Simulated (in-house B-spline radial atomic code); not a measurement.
Checks on a self-consistent run for Th7+, [Xe] 4f14 5d10 6s2 (6p1/2)1 (6p3/2)2. Method: Dirac-Hartree-Fock, average of the jj configuration, Fermi nucleus of rms radius 5.7848 fm. Calculated with a radial B-spline atomic code at the basis-set limit.

| orbital | q | ε (Eh) | <1/r> | <r²> | small-component weight |
| --- | --- | --- | --- | --- | --- |
| 1s1/2 | 2 | -4061.35570 | 117.798 | 0.000278624 | 0.12093 |
| 2s1/2 | 2 | -761.46104 | 29.6549 | 0.00411727 | 0.028399 |
| 2p1/2 | 2 | -732.80984 | 29.5686 | 0.00285727 | 0.028496 |
| 2p3/2 | 4 | -606.49653 | 22.2038 | 0.004022 | 0.02432 |
| 3s1/2 | 2 | -196.00374 | 10.8267 | 0.0265748 | 0.0097329 |
| 3p1/2 | 2 | -183.02954 | 10.7223 | 0.0239819 | 0.009673 |
| 3p3/2 | 4 | -153.78700 | 8.78751 | 0.0301024 | 0.0084641 |
| 3d3/2 | 4 | -133.20503 | 8.67016 | 0.0227265 | 0.008319 |
| 3d5/2 | 6 | -127.25226 | 8.2699 | 0.0243634 | 0.0080085 |
| 4s1/2 | 2 | -53.07091 | 4.62144 | 0.123956 | 0.0034732 |
| 4p1/2 | 2 | -47.22442 | 4.50978 | 0.124243 | 0.0033731 |
| 4p3/2 | 4 | -39.58963 | 3.8675 | 0.151239 | 0.0029423 |
| 4d3/2 | 4 | -30.20039 | 3.67899 | 0.151919 | 0.0027248 |
| 4d5/2 | 6 | -28.77728 | 3.53953 | 0.160752 | 0.0026108 |
| 4f5/2 | 6 | -16.41075 | 3.25006 | 0.157735 | 0.0022479 |
| 4f7/2 | 8 | -16.05253 | 3.19775 | 0.162232 | 0.0022011 |
| 5s1/2 | 2 | -14.40063 | 2.0083 | 0.549057 | 0.0010531 |
| 5p1/2 | 2 | -12.07612 | 1.89729 | 0.602162 | 0.00096508 |
| 5p3/2 | 4 | -10.32535 | 1.67004 | 0.72845 | 0.00082664 |
| 5d3/2 | 4 | -6.78428 | 1.4592 | 0.923868 | 0.00065677 |
| 5d5/2 | 6 | -6.51954 | 1.40802 | 0.979049 | 0.00062223 |
| 6s1/2 | 2 | -4.59745 | 0.898353 | 2.42559 | 0.00029079 |
| 6p1/2 | 1 | -3.90339 | 0.826915 | 2.83041 | 0.00025459 |
| 6p3/2 | 2 | -3.50435 | 0.742112 | 3.37547 | 0.00021649 |

Electron-electron repulsion V_ee = 9233.5298 hartree.

Task: What total energy follows from the eigenvalues?

Result: The eigenvalues count the repulsion twice, so E = Σqε - V_ee = -17266.703 - 9233.530 = -26500.233 hartree; the run printed -26500.233.

Task: Does the Dirac virial theorem hold?

Result: For a point nucleus E = -2c²Σq·w, with w the small-component weight. Here Σq·w = 0.70502 and c = 137.0360, so the ratio E/(-2c²Σq·w) is 1.000805; the finite nucleus accounts for the departure from 1.

Task: What diamagnetic shielding (Lamb formula) and susceptibility (Langevin formula) do the radii give?

Result: σ = (α²/3)Σq<1/r> = 753.059/(3·137.036²) = 13367 ppm, and χ = -0.79199×10⁻⁶·Σq<r²> = -27.42×10⁻⁶ cm³/mol with Σq<r²> = 34.626 bohr². Both are non-relativistic formulas without the paramagnetism of open shells; for so heavy an element the full relativistic shielding is larger by tens of per cent and can be twice as large.

Cost: the calculation behind this took 1.6 s on one thread (processor not recorded).
